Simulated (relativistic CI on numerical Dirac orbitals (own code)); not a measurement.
Slater and spin-orbit integrals, Cf⁵⁶⁺

These numbers are calculated, not measured: Dirac-Coulomb-Breit CI, orbitals from a KLI potential per configuration, QED by a radiative potential, unscaled Slater integrals (own radial code, finite nucleus).

Slater integrals F^k, G^k are unscaled and averaged over j, outside the closed core [Ar] 3d10; ζ comes from projecting the Hamiltonian with its Breit term on Σ l·s of the shell.

- 4s²4p⁶4d⁶: F^2(4d,4d) = 349870, F^4(4d,4d) = 238330, ζ(4d) = 254340 cm⁻¹; <r>(4d) = 0.2843, <r^2>(4d) = 0.09262 (bohr units).
- 4s²4p⁶4d⁵4f: F^2(4d,4d) = 349690, F^4(4d,4d) = 238210, ζ(4d) = 254100, F^2(4d,4f) = 354130, F^4(4d,4f) = 229290, G^1(4d,4f) = 342180, G^3(4d,4f) = 242230, G^5(4d,4f) = 179910, ζ(4f) = 54548 cm⁻¹; <r>(4d) = 0.2845, <r^2>(4d) = 0.09273, <r>(4f) = 0.2606, <r^2>(4f) = 0.07664 (bohr units).
- 4s²4p⁵4d⁷: ζ(4p) = 2.1912e+06, F^2(4d,4d) = 349810, F^4(4d,4d) = 238280, F^2(4p,4d) = 349480, G^1(4p,4d) = 429300, G^3(4p,4d) = 275290, ζ(4d) = 253740 cm⁻¹; <r>(4p) = 0.2832, <r^2>(4p) = 0.09127, <r>(4d) = 0.2844, <r^2>(4d) = 0.09264 (bohr units).

(1) Give the Racah parameters of the d shell in 4s²4p⁶4d⁶.

Averages of the first 10 configurations, taken without configuration mixing, which lowers the lowest level and can move excited configurations by several eV; other configurations of the list can lie among them:

| Configuration | Parity | States | Average energy above the lowest level (eV) |
| --- | --- | --- | --- |
| 4s²4p⁶4d⁶ | even | 210 | 132.4 |
| 4s²4p⁶4d⁵4f | odd | 3528 | 489.7 |
| 4s²4p⁵4d⁷ | odd | 720 | 593.5 |
| 4s²4p⁴4d⁸ | even | 675 | 1059.2 |
| 4s4p⁶4d⁷ | even | 240 | 1054.4 |
| 4s4p⁶4d⁶4f | odd | 5880 | 1408.3 |
| 4p⁶4d⁸ | even | 45 | 1983.2 |
| 4s4p⁵4d⁸ | odd | 540 | 1513.2 |
| 4s²4p⁶4d⁵5s | even | 504 | 1149.8 |
| 4s²4p⁶4d⁵5d | even | 2520 | 1559.6 |

Results:

(1) B = F²/49 − 5F⁴/441 = 4438 cm⁻¹ and C = 35F⁴/441 = 18915 cm⁻¹.

The calculation behind this took 2.6 s of wall time on one thread (processor not recorded).
